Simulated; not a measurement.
```yaml
crystal:
  periodic: [false, false, false]
  atoms:
    - {symbol: Ga, position_ang: [-0.001473, -0.004535, -0.547399]}
    - {symbol: P, position_ang: [0.005570, 0.020321, 2.086695]}
    - {symbol: H, position_ang: [-1.010549, 0.714547, 2.799702]}
    - {symbol: H, position_ang: [1.112590, 0.565063, 2.794213]}
    - {symbol: H, position_ang: [-0.078384, -1.198775, 2.814408]}
    - {symbol: C, position_ang: [1.983740, -0.006996, -0.772777]}
    - {symbol: C, position_ang: [2.687172, -1.243951, -0.209619]}
    - {symbol: H, position_ang: [2.406023, 0.913961, -0.328970]}
    - {symbol: H, position_ang: [2.190168, 0.076760, -1.857132]}
    - {symbol: H, position_ang: [3.783658, -1.219541, -0.348722]}
    - {symbol: H, position_ang: [2.511637, -1.361047, 0.876617]}
    - {symbol: H, position_ang: [2.321493, -2.170648, -0.683547]}
    - {symbol: C, position_ang: [-0.994840, 1.712968, -0.781882]}
    - {symbol: C, position_ang: [-0.271276, 2.947086, -0.238381]}
    - {symbol: H, position_ang: [-1.999454, 1.622268, -0.328034]}
    - {symbol: H, position_ang: [-1.180382, 1.838131, -1.866024]}
    - {symbol: H, position_ang: [-0.842213, 3.882632, -0.383232]}
    - {symbol: H, position_ang: [-0.073266, 2.865797, 0.847228]}
    - {symbol: H, position_ang: [0.710119, 3.088899, -0.721953]}
    - {symbol: C, position_ang: [-0.994443, -1.726563, -0.748505]}
    - {symbol: C, position_ang: [-2.418426, -1.710486, -0.188186]}
    - {symbol: H, position_ang: [-0.407852, -2.545203, -0.291128]}
    - {symbol: H, position_ang: [-1.022874, -1.963628, -1.829451]}
    - {symbol: H, position_ang: [-2.944153, -2.674910, -0.313759]}
    - {symbol: H, position_ang: [-2.434358, -1.483688, 0.894751]}
    - {symbol: H, position_ang: [-3.038228, -0.938449, -0.674933]}
basis:
  gaussian: {orbitals: def2-SVP}
hamiltonian: {xc: {name: HF}}
correlation: {method: mp2}
scf: {omitted_lower_state_checks: [starts]}
```

```sh
$ dft run in.yaml --threads 4 --pin off --events-out ev --progress --plain --max-ram 6963MiB
```

Output, abridged:

```
Functional definition: HF
2301 factors; integrals over basis functions are off by at most 1.3e-3 eV
mean field evaluation 1: about -68052.9760 eV, gradient 4.5e1 eV
mean field evaluation 2: about -68052.9830 eV, gradient 4.5e1 eV
mean field evaluation 4: about -68059.1101 eV, gradient 4.7e0 eV
mean field evaluation 8: about -68059.1906 eV, gradient 5.2e-2 eV
mean field -68059.19061320 eV, -2501.1291228589 hartree, gradient 2.9e-6 eV, S^2 0.000000; 0 other end points of the search recorded, 0 dependent functions left out
20 core orbitals not correlated: weight in the atoms' cores, before any rotation towards them, 1.000 or more for the frozen orbitals, at most 0.000 for the correlated occupied ones
reference -68059.19061320 eV, -2501.1291228589 hartree; 30, 30 occupied and 174, 174 virtual orbitals, 2301 factors
second order -33.70800085 eV of doubles, -0.00000000 eV of singles
Total energy: -68092.89861405 eV, -2502.3678690420 hartree
Checks for a lower state left out: starts
```

It took 6 s on 4 threads of Intel Xeon Platinum 8488C on a shared host, peak host memory 0.82 GiB.

Correlated methods freeze 20 core orbitals; core or outer-core shells of Ga are correlated, in sets that lack core-valence functions.
